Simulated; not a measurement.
Effect of the nuclear size on the rutherfordium ion Rf3+, [Rn] 5f14 7s1. Method: Dirac Kohn-Sham, PBE, spin-unpolarised, spherical densities, finite nucleus; Fermi nuclear charge, rms radius 5.95 fm; computed with a radial shooting solver on a logarithmic mesh with Libxc functionals. The rms radius is varied about that value; shifts are against it.

| rms radius (fm) | total energy shift (eV) | density at nucleus (e/bohr^3) | 1s1/2 shift (meV) | 2s1/2 shift (meV) | 5p1/2 shift (meV) | 6s1/2 shift (meV) | 6p1/2 shift (meV) | 7s1/2 shift (meV) | 7p1/2 (empty) shift (meV) |
|---|---|---|---|---|---|---|---|---|---|
| 5.0066 | -356 | 1.962e+07 | -132000 | -25500 | -55.3 | -97.8 | -5.93 | -14.1 | 0.212 |
| 5.6794 | -105 | 1.782e+07 | -38700 | -7480 | -16.3 | -28.7 | -1.75 | -4.15 | 0.061 |
| 5.9532 | 0 | 1.719e+07 | 0.000 | 0.000 | 0.000 | 0.000 | 0.000 | 0.000 | 0.000 |
| 6.2866 | 129 | 1.649e+07 | 47700 | 9210 | 20.2 | 35.3 | 2.17 | 5.11 | -0.073 |
| 6.7093 | 295 | 1.569e+07 | 109000 | 21100 | 46.2 | 80.8 | 4.97 | 11.7 | -0.165 |

Slopes of the eigenvalues against <r^2> in GHz/fm^2, as finite differences over the two radii next to the reference (eigenvalue slopes, not the field-shift constants of lines): 1s1/2 2880000, 2s1/2 556000, 5p1/2 1210, 6s1/2 2130, 6p1/2 130, 7s1/2 308, 7p1/2 (empty) -4.45.

Run times: 5 timed runs behind this needed 0.22 s of wall time each, on one thread (processor not recorded).
